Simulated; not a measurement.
Results of a calculation; reference values are marked as such.
Rn2+, 84 electrons, occupied as [Hg] 6p4.

Level of theory: Dirac Kohn-Sham, PBE, spin-unpolarised, spherical densities, finite nucleus; open shells fill j = l - 1/2 first; Fermi nuclear charge, rms radius 5.6915 fm (a radial shooting solver on a logarithmic mesh with Libxc functionals).

Energy parts (Ry):
part                        energy
total                  -47221.7919
kinetic                 55938.2158
electron-nucleus      -120181.7136
Hartree                 17868.9980
exchange-correlation     -847.2921

Orbitals (lengths in bohr, moments of r in powers of bohr; <r^-3> diverges for s and p1/2):
| orbital | occ. | eigenvalue (Ry) | <r^-3> | <r^2> |
|---|---|---|---|---|
| 1s1/2 | 2 | -7230.405 | - | 0.0003154 |
| 2s1/2 | 2 | -1316.622 | - | 0.004698 |
| 2p1/2 | 2 | -1267.525 | - | 0.003278 |
| 2p3/2 | 4 | -1065.372 | 27700 | 0.004452 |
| 3s1/2 | 2 | -323.9242 | - | 0.03039 |
| 3p1/2 | 2 | -301.4850 | - | 0.02747 |
| 3p3/2 | 4 | -255.7643 | 6674 | 0.03371 |
| 3d3/2 | 4 | -219.0768 | 1178 | 0.02553 |
| 3d5/2 | 6 | -209.5034 | 940.5 | 0.02721 |
| 4s1/2 | 2 | -78.28768 | - | 0.1436 |
| 4p1/2 | 2 | -68.36562 | - | 0.1446 |
| 4p3/2 | 4 | -56.87372 | 1689 | 0.1742 |
| 4d3/2 | 4 | -40.75327 | 274.6 | 0.1776 |
| 4d5/2 | 6 | -38.61190 | 213.8 | 0.1875 |
| 4f5/2 | 6 | -17.57159 | 49.66 | 0.1937 |
| 4f7/2 | 8 | -17.05405 | 46.84 | 0.1992 |
| 5s1/2 | 2 | -16.16273 | - | 0.6631 |
| 5p1/2 | 2 | -12.56370 | - | 0.7404 |
| 5p3/2 | 4 | -10.16144 | 349.9 | 0.9013 |
| 5d3/2 | 4 | -4.99020 | 42.71 | 1.273 |
| 5d5/2 | 6 | -4.66413 | 32.63 | 1.357 |
| 6s1/2 | 2 | -2.93683 | - | 3.680 |
| 6p1/2 | 2 | -2.04540 | - | 4.880 |
| 6p3/2 | 2 | -1.72620 | 45.43 | 6.086 |

The highest occupied level is 6p3/2 at -23.486 eV. For comparison, the ionisation energy in NIST's Atomic Spectra Database is 29 eV (semi-empirical). In exact Kohn-Sham theory the highest level is minus the ionisation energy, but local and semilocal functionals leave it too shallow, through self-interaction and a potential that decays too fast; potentials with the right tail come closer. Summed over all electrons, <r^2> = 55.35 bohr^2, which gives a Langevin (diamagnetic) susceptibility term of -43.8 x 10^-6 cm^3/mol. The electron density at the nucleus is 3.76e+06 e/bohr^3. The density falls to 0.001 e/bohr^3 at r = 3.99 bohr.

Beside tabulated values, note that spin-unpolarised runs miss the spin-polarisation part of the exchange energy of open shells.

The calculation behind this took 0.17 s of wall time on one thread (processor not recorded).
